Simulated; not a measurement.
Final energies of Si(Ph)(OMe)3 in kcal/mol relative to the state "singlet", each level at its own relaxed geometry (unnamed code in def2-SVP; open shells unrestricted; singlets unrestricted at PBE, unrestricted at r2SCAN). A star marks a level that ends at another structure (bonds, symmetry or shape) than r2SCAN. Multiplicity 5 is not shown (unconverged, doubtful, dissociated or too high). These are local relaxations, not a global search.

The multiplicity alone is fixed; the levels may sit in different spatial states of the open shells.

The structure taken as zero, at r2SCAN/def2-SVP:

```xyz
27

C     -0.9423     1.3717     2.5029
O     -1.3974     1.3937     1.1677
Si    -0.9669     0.2579     0.0452
O     -1.5655    -1.2436     0.4256
C     -2.9462    -1.4952     0.5995
O     -1.6537     0.8528    -1.3371
C     -1.4522     0.2783    -2.6097
C      0.8734     0.0400    -0.0923
C      1.4978    -1.2092     0.0863
C      2.8855    -1.3379    -0.0259
C      3.6714    -0.2187    -0.3185
C      3.0684     1.0308    -0.4988
C      1.6813     1.1576    -0.3860
H      0.1507     1.5275     2.5656
H     -1.4387     2.1850     3.0545
H     -1.1805     0.4165     3.0073
H     -3.3500    -0.9537     1.4740
H     -3.0899    -2.5746     0.7607
H     -3.5305    -1.1915    -0.2878
H     -1.7528    -0.7859    -2.6369
H     -2.0648     0.8274    -3.3415
H     -0.3945     0.3427    -2.9258
H      0.8831    -2.0851     0.3164
H      3.3570    -2.3153     0.1160
H      4.7576    -0.3196    -0.4059
H      3.6820     1.9076    -0.7273
H      1.2178     2.1409    -0.5282
```
Charge 0, spin multiplicity 1.

Some of these ends are very flat (a mode under 20 cm⁻¹), so their symmetry is not resolved and earns no star.

```tsv
state	ends at r2SCAN as	PBE	r2SCAN
singlet	bonds of the start, tetrahedral (C1)	0.0	0.0
triplet	bonds of the start, tetrahedral (C1)	83.2*	81.2
```

* triplet, PBE: same bonds, four-coordinate with largest angles of 116° and 113° (C1); against r2SCAN: C–C 1.37/1.44/1.45/1.48/1.49 against 1.38/1.39/1.41/1.51/1.53 Å; C–C–C–Si torsions 118/119° against 179°, perhaps another electronic state.
